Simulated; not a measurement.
C3H9MnN6S3, that is fac-[Mn(NCS)3(NH3)3]- with one electron fewer. Charge 0, multiplicity 3. Geometry PBE-D4/def2-SVP, that of the charge -1 doublet; atoms count from 1.

```
atom    x (Å)    y (Å)    z (Å)
 Mn1  -0.0017   0.1980   0.1396
  N2  -0.0044   1.8977  -0.7417
  C3  -0.0047   2.7315  -1.6078
  S4  -0.0050   3.8529  -2.7997
  N5   0.0044  -1.7587   0.9019
  H6  -0.0073  -2.5981   0.3058
  H7  -0.8180  -1.8061   1.5246
  H8   0.8370  -1.8171   1.5101
  N9  -1.4774   0.4311   1.3376
 C10  -2.5054   0.2516   1.9344
 S11  -3.9070  -0.0078   2.7379
 N12   1.5192  -0.2458  -1.2389
 H13   1.5244  -1.0957  -1.8199
 H14   2.3931  -0.2372  -0.6890
 H15   1.5631   0.5681  -1.8729
 N16   1.4624   0.4408   1.3496
 C17   2.4874   0.2590   1.9508
 S18   3.8853  -0.0040   2.7599
 N19  -1.5066  -0.2563  -1.2528
 H20  -2.3845  -0.2402  -0.7095
 H21  -1.5091  -1.1135  -1.8232
 H22  -1.5451   0.5499  -1.8969
```

Single mean-field runs in def2-TZVP are fitted with def2-universal-jkfit.

(1) Estimate the Mulliken populations from the PBE0/def2-TZVP orbitals of the program.

(2) Where does the spin sit?

(3) And the Mayer bond orders between heavy atoms (over 0.3)?

Results:

(1) 
```csv
atom,charge (e),spin (α − β),d electrons
Mn1,0.20,2.00,5.46
N2,-0.15,-0.06,–
C3,0.02,0.01,–
S4,-0.25,0.08,–
N5,-0.55,-0.04,–
H6,0.26,0.00,–
H7,0.30,0.01,–
H8,0.30,0.00,–
N9,-0.16,-0.06,–
C10,0.03,0.01,–
S11,-0.25,0.08,–
N12,-0.54,-0.04,–
H13,0.26,0.00,–
H14,0.30,0.00,–
H15,0.30,0.01,–
N16,-0.15,-0.05,–
C17,0.02,0.01,–
S18,-0.26,0.06,–
N19,-0.54,-0.03,–
H20,0.30,0.00,–
H21,0.26,0.00,–
H22,0.30,0.00,–
```
Mulliken values depend strongly on the basis.

(2) Summed by element: Mn 2.00, N -0.27, C 0.03, S 0.22, H 0.02, of 2 unpaired in all. Largest on single atoms: Mn1 2.00, S11 0.08, S4 0.08.

(3) Mn1–N2 0.82 (1.91 Å); Mn1–N5 0.49 (2.10 Å); Mn1–N9 0.82 (1.92 Å); Mn1–N12 0.49 (2.10 Å); Mn1–N16 0.81 (1.91 Å); Mn1–N19 0.48 (2.10 Å); N2–C3 2.16 (1.20 Å); C3–S4 1.92 (1.64 Å); N9–C10 2.16 (1.20 Å); C10–S11 1.92 (1.64 Å); N16–C17 2.17 (1.20 Å); C17–S18 1.91 (1.64 Å).
